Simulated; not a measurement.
# H4OSiSnZn: which of two structures lies lower

Structure X is `[O]1[SiH2][SnH2][Zn]1`, a singlet and structure Y is a singlet given by its coordinates. Both are isolated molecules in the gas phase, relaxed with r2SCAN-D4/def2-SVP.

X (Å):

| atom | x (Å) | y (Å) | z (Å) |
| --- | --- | --- | --- |
| O | -2.0292 | -2.3036 | -1.7118 |
| Si | -1.0084 | -1.1129 | -1.2126 |
| Sn | 1.1858 | -2.5870 | -0.8826 |
| Zn | -0.9086 | -3.8247 | -1.6866 |
| H | -1.3813 | -0.4822 | 0.0906 |
| H | -0.7442 | -0.0539 | -2.2342 |
| H | 1.8056 | -2.9747 | 0.6724 |
| H | 2.5286 | -2.4899 | -1.9503 |

Y (Å):

```xyz
8

O    -1.2609   -1.8120   -0.3094
Si   -0.5956   -3.1721   -0.8954
Sn    1.3140   -2.9727   -2.5570
Zn   -0.5751   -0.2708   -1.0760
H    -0.4769    1.2202   -1.3599
H    -1.0496   -4.3943   -0.1557
H     1.0723   -3.1714   -0.5418
H     0.8817   -1.2240   -2.0971
```

Close contacts (Å): O1–Si2 1.62, O1–Zn4 1.85, Si2–Sn3 2.54, Si2–Zn4 2.91, Si2–H6 1.50, Si2–H7 1.71, Sn3–H7 2.04, Sn3–H8 1.86, Zn4–H5 1.52, Zn4–H8 2.02.

Energies in hartree; the thermal terms are from r2SCAN-D4/def2-SVP harmonic frequencies (ideal gas, rigid rotor, one conformer each, 298.15 K, 1 atm) and include the zero-point energy:

|  | X | Y |
| --- | --- | --- |
| E, CCSD(T)/def2-SVP | −2357.683604 | −2357.680537 |
| E, MP2/def2-SVP | −2357.649527 | −2357.644397 |
| E, MP2/def2-TZVPP | −2358.865100 | −2358.863913 |
| zero-point energy | 0.034382 | 0.032232 |
| H(298 K) − E | 0.042397 | 0.040119 |
| G(298 K) − E | 0.001443 | −0.001208 |

Question: Correct the CCSD(T) difference for the basis set by the MP2 change, then work out ΔE, ΔE₀, ΔH and ΔG for X → Y in kJ/mol (1 Eh = 2625.50 kJ/mol) and the equilibrium ratio [Y]/[X].

Answer: 1. Differences Y − X: CCSD(T) +0.003067, MP2 in the small set +0.005130, MP2 in the large set +0.001187 Eh.
2. ΔE = +0.003067 + (+0.001187 − (+0.005130)) = −0.000876 Eh = −2.30 kJ/mol.
3. ΔE₀ = ΔE + ΔZPE = −0.000876 + (−0.002150) Eh = −7.94 kJ/mol.
4. ΔH = ΔE + (−0.002278) Eh = −8.28 kJ/mol.
5. ΔG = ΔE + (−0.002651) Eh = −9.26 kJ/mol, so ΔS = (ΔH − ΔG)/T = +3.3 J/(mol K).
6. kT = 0.9442 mEh, so K = [Y]/[X] = exp(−ΔG/kT) = exp(+3.74) ≈ 42.

The sums favour Y, but ΔE leans on the basis-set step (CCSD(T) alone has the other sign or is under 1 kcal/mol), so the order isn't settled. An error of 4 kJ/mol in ΔG would change K by a factor of 5. Mirror images and further conformers aren't counted.

Other levels gave ΔE = −4.5 (r2SCAN-D4/def2-SVP); +21.3 (HF/def2-SVP); +13.5 (MP2/def2-SVP); +8.1 (CCSD(T)/def2-SVP) kJ/mol. The correlated steps freeze 15 core orbitals; the filled d shell of Sn is correlated; the last core shell of Zn is correlated, in a basis made for valence electrons. Atoms past krypton carry core potentials in the def2 sets, without spin–orbit terms. Programs: an electronic-structure code.

Time and hardware: 10 timed runs behind this (inputs of 8 atoms) took 7.5 s to 2.5 min of wall time each (median 25 s), on 2 threads of Arm Neoverse V2. Launch command: `dft run input.yaml --threads 2 --pin off --max-ram 4350MiB --events-out events.jsonl --progress --plain --runs-dir runs`. The hosts were shared, and the program was a development build.
